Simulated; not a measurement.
All-electron atom: Fl in [Rn] 5f14 6d9.5 7s2 7p2.5 (fractional occupations, a model configuration).

Method: Dirac Kohn-Sham, PBEsol, spin-unpolarised, spherical densities, point nucleus; open shells fill j = l - 1/2 first; computed with a radial shooting solver on a logarithmic mesh with Libxc functionals.

Energy parts (Ry):
total: -99899.5873
kinetic: 150462.2418
electron-nucleus: -284179.8449
Hartree: 35262.4979
exchange-correlation: -1444.4821

Orbitals (lengths in bohr, moments of r in powers of bohr; <r^-3> diverges for s and p1/2):
orbital  occ.  eigenvalue (Ry)      <r^2>   <1/r>  <r^-3>       <r>
1s1/2       2        -14913.72  0.0001294   203.4       -  0.009363
2s1/2       2        -3059.485   0.001836   54.75       -   0.03849
2p1/2       2        -2962.366   0.001182   54.21       -   0.02983
2p3/2       4        -2072.970   0.002336   29.37   79380   0.04370
3s1/2       2        -822.3605    0.01226   18.85       -    0.1027
3p1/2       2        -779.9973    0.01074   18.62       -   0.09508
3p3/2       4        -564.0442    0.01676   12.00   21770    0.1198
3d3/2       4        -506.2780    0.01223   11.90    3950    0.1020
3d5/2       6        -470.6076    0.01373   10.98    2584    0.1086
4s1/2       2        -236.9754    0.05524   7.926       -    0.2207
4p1/2       2        -217.1475    0.05377   7.761       -    0.2167
4p3/2       4        -155.2475    0.07788   5.519    6435    0.2617
4d3/2       4        -127.0492    0.07365   5.353    1147    0.2528
4d5/2       6        -117.3568    0.08037   5.024   721.7    0.2645
4f5/2       6        -80.39090    0.06837   4.814   197.6    0.2435
4f7/2       8        -77.52256    0.07130   4.692   178.2    0.2489
5s1/2       2        -62.68197     0.2124   3.643       -    0.4354
5p1/2       2        -53.95186     0.2209   3.508       -    0.4430
5p3/2       4        -35.97769     0.3159   2.642    1861    0.5304
5d3/2       4        -24.03681     0.3535   2.442   301.5    0.5586
5d5/2       6        -21.55235     0.3861   2.305   185.6    0.5840
6s1/2       2        -11.97570     0.8631   1.627       -    0.8804
6p1/2       2         -8.80195     0.9834   1.504       -    0.9379
5f5/2       6         -7.39003     0.5156   1.948   38.55    0.6670
5f7/2       8         -6.84870     0.5404   1.897   34.16    0.6828
6p3/2       4         -4.88619      1.521   1.134   378.9     1.166
6d3/2       4         -1.39822      2.526  0.8790   40.68     1.484
7s1/2       2         -1.10154      5.253  0.6031       -     2.158
6d5/2     5.5         -1.07770      2.945  0.8119   23.16     1.598
7p1/2       2         -0.44709      8.423  0.4771       -     2.703
7p3/2     0.5         -0.14623      19.79  0.3107   21.49     4.088

The highest occupied level is 7p3/2 at -1.990 eV. The density falls to 0.001 e/bohr^3 at r = 4.59 bohr. Summed over all electrons, <r^2> = 89.15 bohr^2, which gives a Langevin (diamagnetic) susceptibility term of -70.6 x 10^-6 cm^3/mol.

Timing: the run behind this needed 0.22 s (wall time) on one thread (processor not recorded).
